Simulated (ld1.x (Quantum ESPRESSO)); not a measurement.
Cm: excitation energies, all-electron against TM

Cm (Z = 96), norm-conserving Troullier–Martins (Kleinman–Bylander form), made with ld1.x (Quantum ESPRESSO) 7.5 (PBEsol, fully relativistic). Core [Xe] 4f14 5d10, reference 5f7 6s2 6p6 6d1 7s1 7p0 (charge +1). Waves: 6s (bound): rc 1.30 bohr; 6p (bound): rc 1.55 bohr; 5f (bound): rc 1.00 bohr; 6d (bound): rc 2.40 bohr. Local part: the d channel. Core correction: a·sin(br)/r model core inside 0.70 bohr.

Open shells are filled in proportion to 2j + 1 (rel_dist='average').

Occupied shells without a wave of their own: 7s. They enter only through the test configuration that unscreens the potential, and ld1.x also counts them in the model core charge.

Energies are relative to the spin-unpolarised reference configuration 5f7 6s2 6p6 6d1 7s1 7p0; without spin polarisation the order of configurations can differ from experiment. The d channel is local and has no spin–orbit splitting in the pseudo-atom.

ld1.x takes every shell without a wave as core, so the model core holds the 7s electrons as well and exchange and correlation see them twice. This cancels in the reference configuration, but the file is broken for other ones, and its errors say nothing about a proper core correction.

| valence configuration | charge | ΔE all-electron (eV) | error AE − PS (meV) |
| --- | --- | --- | --- |
| 5f7 6s2 6p6 6d1 7s2 7p0 | 0 | -7.189 | +408 |
| 5f7 6s2 6p6 6d1 7s0 7p0 | +2 | 12.813 | -987 |
| 5f7 6s2 6p6 6d0 7s0 7p0 | +3 | 31.502 | -1478 |
| 5f7 6s2 6p6 6d1 7s1 7p1 | 0 | -3.678 | -76 |
| 5f7 6s2 6p6 6d0 7s2 7p0 | +1 | -1.929 | +689 |
| 5f6 6s2 6p6 6d2 7s2 7p0 | 0 | -1.193 | +533 |
| 5f7 6s2 6p5 6d1 7s2 7p0 | +1 | 24.654 | +820 |

Levels in the configuration 5f7 6s2 6p6 6d1 7s2 7p0:

```csv
level,all-electron (eV),pseudo (eV)
5f j=5/2,-7.425,-6.974
5f j=7/2,-6.030,-5.594
6s j=1/2,-55.772,-55.383
6p j=1/2,-35.072,-34.705
6p j=3/2,-23.164,-22.830
6d j=3/2,-2.405,-1.762
6d j=5/2,-1.829,-1.762
7s j=1/2,-4.566,-4.773
```

A Bessel basis up to 400 Ry misses an occupied level by 0.02 Ry, so cutoffs and ghosts were not judged. The potential misses its own reference levels by up to 0.7 eV.

Cost: the calculation behind this needed 3.5 s of wall time on one thread (processor not recorded).
